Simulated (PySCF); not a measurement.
F3OTa (SMILES [O]=[Ta]([F])([F])[F]), singlet, geometry from GFN2-xTB (such geometries of metal compounds can be far from the true shape) (core potentials on Ta); PySCF with HF/def2-SV(P).

A correct input:

Here is a job for PySCF.
```python
from pyscf import gto, scf

mol = gto.M(
    atom='''
Ta    0.016939    0.009075   -0.019553
O     1.067821    0.572063   -1.232560
F     0.970074   -0.956009    1.218615
F    -1.269464   -1.064294   -0.771854
F    -0.787181    1.438195    0.807440
''',
    basis='def2-sv(p)',
    ecp={'Ta': 'def2-sv(p)'},
    charge=0,
    spin=0,
    verbose=5,
)

mf = scf.RHF(mol)
mf.kernel()
mf.analyze()
```

It converges to -429.45620 Eh.

Edit:
```diff
     atom='''
-Ta    0.016939    0.009075   -0.019553
-O     1.067821    0.572063   -1.232560
-F     0.970074   -0.956009    1.218615
-F    -1.269464   -1.064294   -0.771854
-F    -0.787181    1.438195    0.807440
+Ta    0.01693925    0.00907486   -0.01955256
+O     1.06782099    0.57206336
+F     0.97007396   -0.95600876    1.21861489
+F    -1.26946365   -1.06429425   -0.77185379
+F    -0.78718062    1.43819507    0.80744046
 ''',
```

Question: What happens when this is run?

Answer: The z coordinate of atom 2 was lost. The program stops before any SCF cycle: `ValueError: Coordinates error in O     1.06782099    0.57206336`.

Edit:
```diff
     atom='''
-Ta    0.016939    0.009075   -0.019553
-O     1.067821    0.572063   -1.232560
-F     0.970074   -0.956009    1.218615
-F    -1.269464   -1.064294   -0.771854
-F    -0.787181    1.438195    0.807440
+Ta    0.01693925    0.00907486   -0.01955256
+0     1.06782099    0.57206336   -1.23255967
+F     0.97007396   -0.95600876    1.21861489
+F    -1.26946365   -1.06429425   -0.77185379
+F    -0.78718062    1.43819507    0.80744046
 ''',
```

Question: Predict the outcome of the edited job.

Answer: The element symbol of atom 2 was typed as 0. The program stops before any SCF cycle: `pyscf.lib.exceptions.BasisNotFoundError: def2-sv(p)`.

Edit:
```diff
     atom='''
-Ta    0.016939    0.009075   -0.019553
-O     1.067821    0.572063   -1.232560
-F     0.970074   -0.956009    1.218615
-F    -1.269464   -1.064294   -0.771854
-F    -0.787181    1.438195    0.807440
+Ta    0.01693925    0.00907486   -0.01955256
+O     1,06782099    0.57206336   -1.23255967
+F     0.97007396   -0.95600876    1.21861489
+F    -1.26946365   -1.06429425   -0.77185379
+F    -0.78718062    1.43819507    0.80744046
 ''',
```

Question: What happens when this is run?

Answer: A coordinate of atom 2 has a decimal comma. The run ends without an error, but with the wrong result: -429.14698 Eh against -429.45620 Eh for the correct input (194.0 kcal/mol). Signs: nuclear repulsion 144.03 Eh in place of 215.93 Eh.

Edit:
```diff
     atom='''
-Ta    0.016939    0.009075   -0.019553
-O     1.067821    0.572063   -1.232560
-F     0.970074   -0.956009    1.218615
-F    -1.269464   -1.064294   -0.771854
-F    -0.787181    1.438195    0.807440
+Ta    0.01693925    0.00907486   -0.01955256
+O     1.06782099    0.57206336   -1.23255967
+O     1.06782099    0.57206336   -1.23255967
+F     0.97007396   -0.95600876    1.21861489
+F    -1.26946365   -1.06429425   -0.77185379
+F    -0.78718062    1.43819507    0.80744046
 ''',
```

Question: What happens when this is run?

Answer: The line of atom 2 was pasted twice. The program stops before any SCF cycle: `RuntimeError: Ill geometry`.
